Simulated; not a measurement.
C2H6OSSi can be A, `CC1(O)[SiH2]S1`, or B, `CSC1O[SiH2]1`.

Isolated molecules relaxed with PBE0-D4/def2-TZVP; ΔE leaves out vibrations. CCSD(T)/CBS adds triple-zeta CCSD(T) − MP2 to the extrapolated MP2 energy (def2 sets, frozen cores). Functionals use def2-TZVPP. B3LYP here is the variant with VWN-RPA as its local correlation; programs differ in this. Each species was taken in one conformer, which may not be the lowest.

A:

Z-matrix (Å, degrees):
```
C
C 1 1.501
H 1 1.093 2 109.2
H 1 1.093 2 110.2 3 -118.8
H 1 1.089 2 111.3 3 120.4
O 2 1.385 1 108.9 3 59.9
Si 2 1.861 1 122.4 3 -93.6
S 2 1.910 1 113.9 3 -171.1
H 6 0.962 2 109.5 1 177.0
H 7 1.482 2 121.5 1 1.9
H 7 1.483 2 117.7 1 148.2
```

B:

Z-matrix (Å, degrees):
```
C
S 1 1.802
H 1 1.091 2 110.9
H 1 1.091 2 107.1 3 118.8
H 1 1.090 2 110.4 3 -122.4
C 2 1.758 1 100.3 3 61.9
Si 6 1.810 2 120.9 1 141.4
O 6 1.481 2 116.7 1 72.5
H 6 1.089 2 114.5 1 -59.2
H 7 1.476 6 121.5 2 -3.0
H 7 1.478 6 121.6 2 155.0
```

(1) Which is lower in electronic energy at CCSD(T)/CBS, and by how much? (Best estimate.)

(2) Give E(B) − E(A) in kJ/mol with ωB97M-V, LDA (SPW92), B3LYP, CCSD/def2-TZVPP, r2SCAN-D4, PBE0-D4, PBE-D4. (An estimate is asked.)

(3) Does the order hold for the free energy at 298.15 K (harmonic terms from PBE0-D4)? (Best estimate.)

Largest T1 diagnostic: 0.014.

## Answers

(1) The calculation gave: A, by 42.7 kJ/mol.

(2) Computed: ωB97M-V 39.7, LDA (SPW92) 55.8, B3LYP 34.5, CCSD/def2-TZVPP 39.2, r2SCAN-D4 45.3, PBE0-D4 49.9, PBE-D4 47.1. None reverses the order clearly.

(3) The program gave: Yes: G(B) − G(A) = +37.0 kJ/mol, for one conformer each.

Leaving LDA and LC-ωPBE aside and taking each functional with its dispersion term where it has one, the values, not all of them listed here, spread over 15.1 kJ/mol, from CAM-B3LYP-D4 to PBE0-D4. LDA lies +10.8 kJ/mol from PBE without D4. At CCSD(T), def2-SVP lies +20.9 kJ/mol from the extrapolated value and def2-TZVPP −1.0 kJ/mol.

Wall-clock times of runs on species here (11 atoms): LC-wPBE/def2-TZVPP single point (2 runs), 2.5 s each; PBE0-D4/def2-TZVPP single point (2 runs), 2.7 to 3.3 s each; CCSD(T)/def2-SVP single point (2 runs), 4 to 4.1 s each; B97M-V/def2-TZVPP single point (2 runs), 8 to 10 s each; PBE0-D4/def2-TZVP relaxation (2 runs), 32 to 40 s each; PBE0-D4/def2-TZVP vibrational analysis (2 runs), 2.3 to 2.9 min each. They ran on 4 threads of Arm Neoverse V2. The hosts were shared with other jobs. The program was a development build.
